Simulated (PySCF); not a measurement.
Rows and methods have been separated. Pair them.

Species: trans-Ti(SMe2)2F4, C4H12F4S2Ti (singlet state).
SMILES: `C[S](C)->[Ti]([F])([F])([F])([F])<-[S](C)C`

The closed-shell ground state was solved 3 times with PySCF (density fitting, gas phase), always in the pcSseg-1 (pcSseg-2 on Ti) basis (317 functions), with these functionals: B3LYP, PBE and PBE0. Isolated species at its PBE0-D3(BJ)/def2-SVP geometry, gas phase.

```tsv
row	total energy (Eh)	HOMO (eV)	LUMO (eV)	dipole (D)
P	-2205.1847	-7.44	-2.38	0.03
Q	-2203.9803	-6.39	-2.98	0.03
R	-2204.0537	-7.69	-2.11	0.03
```

Question: Which functional belongs to which row?

Answer: P = B3LYP, Q = PBE, R = PBE0. By rising HOMO–LUMO gap: PBE (GGA) 3.41 eV; B3LYP (global hybrid, 20 % exact exchange) 5.06 eV; PBE0 (global hybrid, 25 % exact exchange) 5.58 eV. Total energies of different functionals aren't bounds to one another; each is stationary for its own functional.

Run times: 3 timed runs behind this (inputs of 23 atoms) took 2.4 to 3.4 min of wall time each, on 2 threads of Intel Xeon Platinum 8259CL. The hosts were shared with other jobs, which can slow a run.
